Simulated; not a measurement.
Bk63+, 34 electrons, occupied as [Ar] 3d10 4s2 4p4.

All-electron calculation, scalar-relativistic Kohn-Sham, PBE, spin-polarised, spherical densities, finite nucleus; open shells are filled with parallel spins first (spin-orbit coupling, left out, can overturn this in heavy ions); Fermi nuclear charge, rms radius 5.82 fm (estimated from 0.836 A^(1/3) + 0.57 fm). Program: a radial shooting solver on a logarithmic mesh with Libxc functionals.

Energy parts (hartree):
| part | energy |
|---|---|
| total | -28654.4893 |
| kinetic | 35102.2182 |
| electron-nucleus | -68043.5399 |
| Hartree | 4650.1357 |
| exchange-correlation | -363.3033 |

Orbitals (lengths in bohr, moments of r in powers of bohr):
orbital,occ.,eigenvalue (hartree),<r^4>
1s up,1,-4996.109,1.471e-07
1s down,1,-4995.990,1.471e-07
2s up,1,-1068.052,0.00001946
2s down,1,-1067.986,0.00001945
2p up,3,-896.6952,0.00001866
2p down,3,-896.5976,0.00001866
3s up,1,-373.2163,0.0006419
3s down,1,-373.1182,0.0006412
3p up,3,-325.6434,0.0007750
3p down,3,-325.5332,0.0007737
3d up,5,-289.2075,0.0005799
3d down,5,-289.1044,0.0005788
4s up,1,-181.1293,0.008913
4s down,1,-180.6518,0.008917
4p up,3,-163.4016,0.01113
4p down,1,-162.9201,0.01115

The highest occupied level is 4p down at -4433.3 eV. Spin moment in Bohr magnetons: 2.

Run time: the calculation behind this took 0.16 s of wall time on one thread (processor not recorded).
